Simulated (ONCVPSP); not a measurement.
# Pseudopotential generation for S (Z = 16): ONCV, PBE, scalar-relativistic.

ONCVPSP 4.0.1 input, shortened (lines: element, Z, core and valence counts, functional; n l f; lmax; l rc ep ncon nbas qcut; lloc lpopt rc5 dvloc0; l nproj debl; icmod fcfact rcfact), PBE, scalar-relativistic:

```
  S 16.00    3    2        4      upf
    1    0    2.00
    2    0    2.00
    2    1    6.00
    3    0    2.00
    3    1    3.50
    1
    0    1.10    0.00    4    8    7.00
    1    1.65    0.00    4    7    4.60
    4    1    0.95    6.00
    0    2    1.00
    1    2    3.90
    0    0.00    0.00
```

All-electron outer shells of the reference configuration (PBE, scalar-relativistic, ld1.x):

```
shell  level (eV)  outermost node (bohr)  outermost maximum (bohr)
   2s     -217.27                   0.13                      0.39
   2p     -162.08                      –                      0.33
   3s      -22.24                   0.60                      1.40
   3p      -11.70                   0.58                      1.57
```

(1) Does this generation succeed?

Results:

(1) No. ONCVPSP 4.0.1 stopped with "optimize: ERROR ps0norm > uunorm, code will stop": the continuity conditions at rc already need more norm inside rc than the all-electron wave has, so norm conservation cannot be met. It happened in the s channel.

Timing: the ONCVPSP run behind this lasted 0.26 s of wall time on one thread (processor not recorded).
